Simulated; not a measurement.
All-electron atom: the astatine ion At4+ in [Hg] 6p0.75 6d0.25 (fractional occupations, a model configuration).

Calculated with a radial shooting solver on a logarithmic mesh with Libxc functionals: scalar-relativistic Kohn-Sham, LDA (Slater exchange, Perdew-Wang correlation), spin-polarised, spherical densities, point nucleus; open shells are filled with parallel spins first (spin-orbit coupling, left out, can overturn this in heavy ions).

Energy parts (Ry):
part                        energy
total                  -45704.6291
kinetic                 52238.6399
electron-nucleus      -114321.3553
Hartree                 17173.7839
exchange-correlation     -795.6977

Orbitals (lengths in bohr, moments of r in powers of bohr; r(max) is where P^2 peaks):
orbital  occ.  eigenvalue (Ry)      <r^2>      <r>   <1/r>    r(max)
1s up       1        -7049.606  0.0003251  0.01529   107.3  0.009299
1s down     1        -7049.605  0.0003251  0.01529   107.3  0.009299
2s up       1        -1280.724   0.004911  0.06431   25.23   0.05433
2s down     1        -1280.723   0.004911  0.06431   25.23   0.05433
2p up       3        -1089.798   0.004238  0.05884   21.85   0.04557
2p down     3        -1089.797   0.004238  0.05884   21.85   0.04557
3s up       1        -314.8644    0.03153   0.1660   9.338    0.1533
3s down     1        -314.8632    0.03153   0.1660   9.338    0.1533
3p up       3        -260.7243    0.03297   0.1686   8.369    0.1543
3p down     3        -260.7230    0.03297   0.1686   8.369    0.1543
3d up       5        -208.0412    0.02733   0.1529   7.832    0.1257
3d down     5        -208.0400    0.02733   0.1529   7.832    0.1257
4s up       1        -76.53113     0.1490   0.3634   4.043    0.3434
4s down     1        -76.52921     0.1490   0.3634   4.043    0.3435
4p up       3        -58.80198     0.1716   0.3887   3.611    0.3637
4p down     3        -58.79992     0.1716   0.3887   3.611    0.3637
4d up       5        -39.08632     0.1906   0.4066   3.255    0.3685
4d down     5        -39.08405     0.1905   0.4066   3.255    0.3685
4f up       7        -17.50111     0.2070   0.4177   2.884    0.3270
4f down     7        -17.49864     0.2070   0.4176   2.884    0.3270
5s up       1        -16.88449     0.6936   0.7872   1.748    0.7349
5s down     1        -16.87902     0.6934   0.7872   1.748    0.7349
5p up       3        -11.74444     0.8974   0.8932   1.504    0.8185
5p down     3        -11.73816     0.8966   0.8929   1.504    0.8185
5d up       5         -6.04378      1.407    1.110   1.182    0.9631
5d down     5         -6.03119      1.400    1.107   1.184    0.9627
6s up       1         -4.34928      3.638    1.808  0.7154     1.658
6s down     1         -4.29965      3.609    1.800  0.7195     1.652
6p up    0.75         -3.18170      5.210    2.163  0.5897     1.974
6p down     0         -3.11992      5.193    2.158  0.5921     1.966
6d up    0.25         -1.93900      9.547    2.924  0.4349     2.673
6d down     0         -1.87905      9.751    2.953  0.4303     2.681

The highest occupied level is 6d up at -26.381 eV. The configuration is held as typed, so some empty levels lie below it. The density falls to 0.001 e/bohr^3 at r = 3.60 bohr. Summed over all electrons, <r^2> = 41.05 bohr^2, which gives a Langevin (diamagnetic) susceptibility term of -32.5 x 10^-6 cm^3/mol. Spin moment in Bohr magnetons: 1.

Cost: the calculation behind this took 0.33 s on one thread (processor not recorded).
